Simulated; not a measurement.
Reactions of C3H8BClO, SMILES `CCOB(C)Cl`.

Computed with an electronic-structure code on PBE0-D4/def2-TZVP structures; ΔE is electronic, products minus reactants. CCSD(T)/CBS adds triple-zeta CCSD(T) − MP2 to the extrapolated MP2 energy (def2 sets, frozen cores). This one scheme is used for every species. For Br outer-core shells are correlated without core-valence functions, which leaves a few kJ/mol of doubt a bond. Scalar relativity is left out up to krypton. Each species was taken in one conformer, which may not be the lowest.

Q: Order these by ΔE at CCSD(T)/CBS, lowest first. (An estimate is asked.)
A. `CCOB(C)Cl` + `CCC(C)=O` → `CCOBCl` + `CC(=O)C(C)C`
B. `CCOB(C)Cl` + `[SiH3]N[SiH3]` → `CB(Cl)N([SiH3])[SiH3]` + ethanol
C. `CCOB(C)Cl` + `COCOC` → `COC(C)OC` + `CCOBCl`
D. `CCOB(C)Cl` + `O[Si]Br` → `CO[Si]Br` + `CCOBCl`
E. `CCOB(C)Cl` + CH₃NH₂ → `CNB(C)Cl` + ethanol

A: E (+1.9 kcal/mol), B (+8.5 kcal/mol), C (+10.6 kcal/mol), A (+13.4 kcal/mol), D (+25.3 kcal/mol).

Largest T1 diagnostic: 0.013, for `CCC(C)=O`.

Wall times of runs on species here: PBE0-D4/def2-TZVP vibrational analysis (11 runs), 25 s to 5.3 min each. They ran on 2 to 4 threads of various AMD EPYC, Arm Neoverse and Intel Xeon processors (where recorded), plus one NVIDIA H100 GPU for 2 of the runs. Some shared hosts and GPUs; development build.
